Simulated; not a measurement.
Harmonic frequencies (cm⁻¹) at PBE0-D4/def2-TZVP from the program: 173, 283, 319, 636, 673, 787, 826, 3850, 3898.

Each molecule was computed in one conformer, which needn't be the lowest.

**Question.** Which molecule is it?
A. `C#C[SiH]F`•
B. `[OH][Ga][OH]`•
C. `[SeH][SnH2]`•
D. `F[C](Cl)Cl`•

**Answer.** B.

Wall-clock times of runs on species here: PBE0-D4/def2-TZVP vibrational analysis (4 runs), 27 s to 2.3 min each. They ran on 2 threads (processor not recorded). Development build of the program.
